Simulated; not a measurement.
Born–Oppenheimer molecular dynamics of C2H5BOS (10 atoms, charge 0, multiplicity 1). It starts from a relaxed structure.

Theory: RKS PBE-D4/STO-3G.

| Property | Result |
| --- | --- |
| ensemble | NVT, Nosé–Hoover chain |
| time step | 0.25 fs |
| steps asked | 266 |
| set temperature | 200 K |
| thermostat | time constant 100 fs, chain length 3 |
| seed | 252554 |

First frame:

```xyz
10
Properties=species:S:1:pos:R:3
C -0.350 -0.066 -1.407
C -0.617 -0.969 -0.429
S 0.461 -1.386 0.932
B 0.859 0.284 1.507
O 0.417 1.450 0.957
H -1.094 0.158 -2.189
H 0.645 0.392 -1.543
H -1.602 -1.475 -0.423
H 1.529 0.352 2.473
H -0.167 1.208 0.125
```

Problem. What does the run give?

Solution. The run went to its last step.

```
steps done                                               : 266
time covered                                             : 66.5 fs
mean temperature over the second half                    : 107 K
spread of the potential energy over the second half      : 2.7 meV per atom
mean potential energy of the second half above the start : 11.0 meV per atom
```

The conserved energy stayed within 0.032 meV per atom of its start (net change 0.017 meV per atom), so the integration is sound. The mean temperature of the second half is 46 % below the set value. A run of 0.067 ps of so small a system gives no equilibrium averages. Limits of this set-up: minimal basis.

Problem. What happens to the structure?

Solution. The same pairs are bonded in the first frame and the last. Pairs count as bonded within 1.25 times the sum of covalent radii (0.12 Å more for H–H). The details hang on the random start.

Problem. How do temperature and energy run in time?

Solution. 
```json
{"time (fs)": "0", "T (K)": "200", "potential energy less start (eV)": "0.000", "conserved less start (meV/atom)": "0.00"}
{"time (fs)": "2", "T (K)": "142", "potential energy less start (eV)": "0.060", "conserved less start (meV/atom)": "0.02"}
{"time (fs)": "4", "T (K)": "97", "potential energy less start (eV)": "0.107", "conserved less start (meV/atom)": "0.02"}
{"time (fs)": "6", "T (K)": "55", "potential energy less start (eV)": "0.150", "conserved less start (meV/atom)": "0.02"}
{"time (fs)": "8", "T (K)": "51", "potential energy less start (eV)": "0.154", "conserved less start (meV/atom)": "0.03"}
{"time (fs)": "10", "T (K)": "105", "potential energy less start (eV)": "0.099", "conserved less start (meV/atom)": "0.01"}
{"time (fs)": "12", "T (K)": "101", "potential energy less start (eV)": "0.103", "conserved less start (meV/atom)": "0.02"}
{"time (fs)": "14", "T (K)": "109", "potential energy less start (eV)": "0.095", "conserved less start (meV/atom)": "0.01"}
{"time (fs)": "16", "T (K)": "108", "potential energy less start (eV)": "0.096", "conserved less start (meV/atom)": "0.02"}
{"time (fs)": "18", "T (K)": "117", "potential energy less start (eV)": "0.087", "conserved less start (meV/atom)": "0.02"}
{"time (fs)": "20", "T (K)": "131", "potential energy less start (eV)": "0.073", "conserved less start (meV/atom)": "0.01"}
{"time (fs)": "22", "T (K)": "101", "potential energy less start (eV)": "0.105", "conserved less start (meV/atom)": "0.02"}
{"time (fs)": "24", "T (K)": "89", "potential energy less start (eV)": "0.118", "conserved less start (meV/atom)": "0.01"}
{"time (fs)": "26", "T (K)": "71", "potential energy less start (eV)": "0.137", "conserved less start (meV/atom)": "0.02"}
{"time (fs)": "28", "T (K)": "85", "potential energy less start (eV)": "0.123", "conserved less start (meV/atom)": "0.02"}
{"time (fs)": "30", "T (K)": "109", "potential energy less start (eV)": "0.099", "conserved less start (meV/atom)": "0.01"}
{"time (fs)": "32", "T (K)": "96", "potential energy less start (eV)": "0.113", "conserved less start (meV/atom)": "0.02"}
{"time (fs)": "34", "T (K)": "109", "potential energy less start (eV)": "0.100", "conserved less start (meV/atom)": "0.01"}
{"time (fs)": "36", "T (K)": "92", "potential energy less start (eV)": "0.119", "conserved less start (meV/atom)": "0.02"}
{"time (fs)": "38", "T (K)": "96", "potential energy less start (eV)": "0.115", "conserved less start (meV/atom)": "0.02"}
{"time (fs)": "40", "T (K)": "111", "potential energy less start (eV)": "0.100", "conserved less start (meV/atom)": "0.01"}
{"time (fs)": "42", "T (K)": "81", "potential energy less start (eV)": "0.133", "conserved less start (meV/atom)": "0.03"}
{"time (fs)": "44", "T (K)": "110", "potential energy less start (eV)": "0.103", "conserved less start (meV/atom)": "0.01"}
{"time (fs)": "46", "T (K)": "127", "potential energy less start (eV)": "0.086", "conserved less start (meV/atom)": "0.02"}
{"time (fs)": "48", "T (K)": "127", "potential energy less start (eV)": "0.088", "conserved less start (meV/atom)": "0.02"}
{"time (fs)": "50", "T (K)": "129", "potential energy less start (eV)": "0.087", "conserved less start (meV/atom)": "0.01"}
{"time (fs)": "52", "T (K)": "60", "potential energy less start (eV)": "0.160", "conserved less start (meV/atom)": "0.03"}
{"time (fs)": "54", "T (K)": "48", "potential energy less start (eV)": "0.172", "conserved less start (meV/atom)": "0.02"}
{"time (fs)": "56", "T (K)": "95", "potential energy less start (eV)": "0.125", "conserved less start (meV/atom)": "0.02"}
{"time (fs)": "58", "T (K)": "125", "potential energy less start (eV)": "0.095", "conserved less start (meV/atom)": "0.02"}
{"time (fs)": "60", "T (K)": "160", "potential energy less start (eV)": "0.061", "conserved less start (meV/atom)": "0.01"}
{"time (fs)": "62", "T (K)": "133", "potential energy less start (eV)": "0.091", "conserved less start (meV/atom)": "0.02"}
{"time (fs)": "64", "T (K)": "103", "potential energy less start (eV)": "0.124", "conserved less start (meV/atom)": "0.03"}
{"time (fs)": "66", "T (K)": "118", "potential energy less start (eV)": "0.109", "conserved less start (meV/atom)": "0.02"}
```

Time of the run: 5.2 min on 1 thread of Arm Neoverse V2, with other jobs on the host, peak memory 0.081 GiB.
